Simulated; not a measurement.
Bh XIII, configuration [Rn] 5f8 7p1 (not the ground configuration). Method: Dirac Kohn-Sham, revPBE, spin-unpolarised, spherical densities, point nucleus; open shells are shared between the two j in proportion to 2j + 1; computed with a radial shooting solver on a logarithmic mesh with Libxc functionals.

Spin-orbit splittings of the eigenvalues, e(l+1/2) - e(l-1/2), with zeta = 2 splitting/(2l+1) and mean radii in bohr:

[
 {"shell": "2p", "occ.": "6", "splitting (eV)": "8419", "zeta (eV)": "5613", "<r> j=l-1/2": "0.03451", "<r> j=l+1/2": "0.04706"},
 {"shell": "3p", "occ.": "6", "splitting (eV)": "2016", "zeta (eV)": "1344", "<r> j=l-1/2": "0.1074", "<r> j=l+1/2": "0.1297"},
 {"shell": "3d", "occ.": "10", "splitting (eV)": "362.1", "zeta (eV)": "144.8", "<r> j=l-1/2": "0.1109", "<r> j=l+1/2": "0.1171"},
 {"shell": "4p", "occ.": "6", "splitting (eV)": "564.4", "zeta (eV)": "376.3", "<r> j=l-1/2": "0.2443", "<r> j=l+1/2": "0.2857"},
 {"shell": "4d", "occ.": "10", "splitting (eV)": "95.06", "zeta (eV)": "38.03", "<r> j=l-1/2": "0.2778", "<r> j=l+1/2": "0.2891"},
 {"shell": "4f", "occ.": "14", "splitting (eV)": "27.47", "zeta (eV)": "7.847", "<r> j=l-1/2": "0.2690", "<r> j=l+1/2": "0.2743"},
 {"shell": "5p", "occ.": "6", "splitting (eV)": "158.4", "zeta (eV)": "105.6", "<r> j=l-1/2": "0.5041", "<r> j=l+1/2": "0.5839"},
 {"shell": "5d", "occ.": "10", "splitting (eV)": "23.69", "zeta (eV)": "9.474", "<r> j=l-1/2": "0.6192", "<r> j=l+1/2": "0.6427"},
 {"shell": "5f", "occ.": "8", "splitting (eV)": "5.096", "zeta (eV)": "1.456", "<r> j=l-1/2": "0.7356", "<r> j=l+1/2": "0.7485"},
 {"shell": "6p", "occ.": "6", "splitting (eV)": "40.79", "zeta (eV)": "27.19", "<r> j=l-1/2": "1.022", "<r> j=l+1/2": "1.172"},
 {"shell": "6d", "occ.": "0", "splitting (eV)": "5.569", "zeta (eV)": "2.228", "<r> j=l-1/2": "1.323", "<r> j=l+1/2": "1.364"},
 {"shell": "6f", "occ.": "0", "splitting (eV)": "1.119", "zeta (eV)": "0.3196", "<r> j=l-1/2": "1.706", "<r> j=l+1/2": "1.725"},
 {"shell": "7p", "occ.": "1", "splitting (eV)": "14.17", "zeta (eV)": "9.445", "<r> j=l-1/2": "1.869", "<r> j=l+1/2": "2.079"}
]

Run time: the run behind this took 0.26 s of wall time on one thread (processor not recorded).
